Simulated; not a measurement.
The gradient vanishes at this geometry of S4Si2.

```xyz
6

S     -2.5292    -1.1208     0.0000
S      0.0000    -1.1727     0.0000
S      2.5292    -1.1208     0.0000
Si     1.5537     0.6455     0.0000
S      0.0000     2.1235     0.0000
Si    -1.5537     0.6455     0.0000
```
Charge 0, spin multiplicity 1.

Problem. A frequency calculation with PBE0-D3(BJ)/def2-TZVP, restricted follows. What does it show?

Solution. Saddle of order 4, 441i, 316i, 214i, 174i cm⁻¹. Vibrational wavenumbers (cm⁻¹): 441i, 316i, 214i, 174i, 50, 174 (the lowest ones). The lowest imaginary mode moves mainly S5, Si4, Si6. Stepping along it and relaxing lowers the energy by 193.6 kJ/mol: it ends as a complex of S2Si + S2Si (closest contact S2···Si6 3.3 Å), and the point group is then Cs (first-order saddle, 51i cm⁻¹). Further pushes lead 177.8 kJ/mol lower still, to a minimum (three-dimensional, 7 bonds (1 S with 1 neighbour, 2 S with 2 neighbours, 1 S with 3 neighbours, 2 Si with 3 neighbours) S=[Si]1S[Si]2=[S][S]12; C1). The finite-difference Hessian keeps the D3 coordination weights fixed. The multiplicity was held at 1; other spin states were not compared, and one may lie lower.
